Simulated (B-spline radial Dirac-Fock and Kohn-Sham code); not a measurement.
## Binding energies of Lr⁶³⁺

System: lawrencium as Lr⁶³⁺, [Kr] 4d4; nuclear rms radius 5.9465 fm (A = 266).

Model: Dirac-Fock (average of configuration) total-energy differences with a finite nucleus, the Breit interaction including its frequency dependence, and self-energy and vacuum-polarisation corrections. Program: a radial B-spline solver. The model has no electron correlation. Energies are counted from the vacuum level.

All terms are in eV, carry their sign (relaxation lowers the binding energy) and add up to the binding energy; ⟨r⟩ is the mean radius of the orbital in the initial state.

```
subshell  −ε (Koopmans)  relaxation    Gaunt  retardation  self-energy  vacuum polarisation  binding energy  ⟨r⟩ (bohr)
       K       157952.5      -75.96  -800.82        78.74      -550.71               164.83        156768.6       0.011
      L1        34083.9      -30.46  -106.53         8.94       -98.20                29.01         33886.7       0.047
      L2        33110.4      -36.91  -174.47        14.55       -15.15                 5.23         32903.6       0.037
      L3        26266.1      -28.61  -103.61        26.07        -9.22                -0.78         26150.0       0.049
      M1        11643.1       -8.01   -24.37         2.29       -23.63                 7.10         11596.5       0.122
      M2        11205.8       -9.29   -38.23         2.67        -4.36                 1.44         11158.0       0.114
      M3         9522.6       -6.88   -22.70         5.91        -2.75                -0.25          9495.9       0.133
      M4         8867.6       -9.25   -17.05         1.69         1.23                -0.28          8843.9       0.114
      M5         8551.7       -8.36   -12.40         1.86         0.48                -0.26          8533.0       0.120
      N1         5425.3       -1.26    -8.22         0.91        -7.76                 2.34          5411.3       0.247
      N2         5216.4       -1.45   -12.39         0.97        -1.41                 0.49          5202.6       0.242
      N3         4655.2       -1.06    -7.42         2.12        -0.93                -0.09          4647.8       0.271
    N4,5         4302.7       -1.17    -4.46         0.78         0.22                -0.09          4298.0       0.266
```

For the deepest level, K (1s), the Breit terms make up -0.461 % of the binding energy, QED -0.246 % and orbital relaxation -0.048 %.

Spin-orbit splittings: 2p 6753.7 eV, 3p 1662.1 eV, 3d 310.9 eV, 4p 554.8 eV.

Going to the tabulated ground configuration of the next ion removes an electron from N4,5 (4d), computed at 4298.0 eV. NIST lists 4360 ± 19 eV as the ionisation energy of this species (theoretical), +61.99 eV from the computed value. Where a p, d or f shell is open in either ion the computed value averages over both j values and all terms, while the table refers to the lowest levels; that difference holds spin-orbit splitting (largest in heavy or highly charged ions), term energies where several electrons share open shells, and correlation, and it can reach 10 % or more.
